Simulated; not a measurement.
C6H14, charge +2, triplet, at a GFN2-xTB geometry of the parent state (a state made from the parent by changing its charge; the spin is typed, not shown lowest); MP2/pcseg-1.

Input for the program:
Input:
```yaml
crystal:
  periodic: [false, false, false]
  atoms:
    - {symbol: C, position_ang: [2.89416786, 0.74919895, -0.41430113]}
    - {symbol: C, position_ang: [1.79911202, 0.17839054, 0.45452630]}
    - {symbol: C, position_ang: [0.45322637, 0.08590507, -0.22323397]}
    - {symbol: C, position_ang: [-0.56654948, -0.77278902, 0.53384272]}
    - {symbol: C, position_ang: [-1.87713109, -0.80884078, -0.23337124]}
    - {symbol: C, position_ang: [-2.72361937, 0.42325915, -0.05945597]}
    - {symbol: H, position_ang: [3.18127536, 0.07025035, -1.22078394]}
    - {symbol: H, position_ang: [2.58047507, 1.68044876, -0.88406927]}
    - {symbol: H, position_ang: [3.79154708, 0.91390593, 0.17937572]}
    - {symbol: H, position_ang: [2.13428415, -0.79912799, 0.82772427]}
    - {symbol: H, position_ang: [1.68009306, 0.77448876, 1.37183279]}
    - {symbol: H, position_ang: [-0.01235716, 1.07934304, -0.31956922]}
    - {symbol: H, position_ang: [0.58546979, -0.26869552, -1.25223899]}
    - {symbol: H, position_ang: [-0.73038177, -0.39039510, 1.54222255]}
    - {symbol: H, position_ang: [-0.15348110, -1.78177139, 0.62386405]}
    - {symbol: H, position_ang: [-1.70557795, -1.02167091, -1.29362739]}
    - {symbol: H, position_ang: [-2.45433073, -1.66951534, 0.14219583]}
    - {symbol: H, position_ang: [-2.93759946, 0.62588510, 0.99020304]}
    - {symbol: H, position_ang: [-3.65319361, 0.35548650, -0.61881426]}
    - {symbol: H, position_ang: [-2.18146040, 1.30062448, -0.43635546]}
basis:
  gaussian:
    orbitals: pcseg-1.json
total_charge: 2
magnetization: {spin_polarized: true, initial_magnetization: 2}
correlation: {method: mp2}
```
The basis file holds pcseg-1 in the JSON format of the Basis Set Exchange.

What the program printed (banner, timings and long lists left out):

```
Functional definition: HF
1684 factors; integrals over basis functions are off by at most 1.2e-3 eV
mean field evaluation 1: about -6367.6896 eV, gradient 3.9e1 eV
mean field evaluation 2: about -6367.6997 eV, gradient 3.9e1 eV
mean field evaluation 4: about -6376.0854 eV, gradient 4.3e0 eV
mean field evaluation 8: about -6376.4318 eV, gradient 5.9e-1 eV
mean field evaluation 16: about -6376.5204 eV, gradient 1.3e-1 eV
mean field evaluation 32: about -6376.5837 eV, gradient 4.0e-2 eV
mean field evaluation 64: about -6376.5626 eV, gradient 1.4e0 eV
mean field -6376.58391790 eV, -234.3351367790 hartree, gradient 2.9e-6 eV, S^2 2.033379; 7 other end points of the search recorded, 0 dependent functions left out
6 core orbitals not correlated
reference -6376.58391790 eV, -234.3351367790 hartree; 19, 17 occupied and 129, 131 virtual orbitals, 1684 factors
second order -22.65675560 eV of doubles, -0.00000000 eV of singles
Total energy: -6399.24067350 eV, -235.1677571901 hartree
```
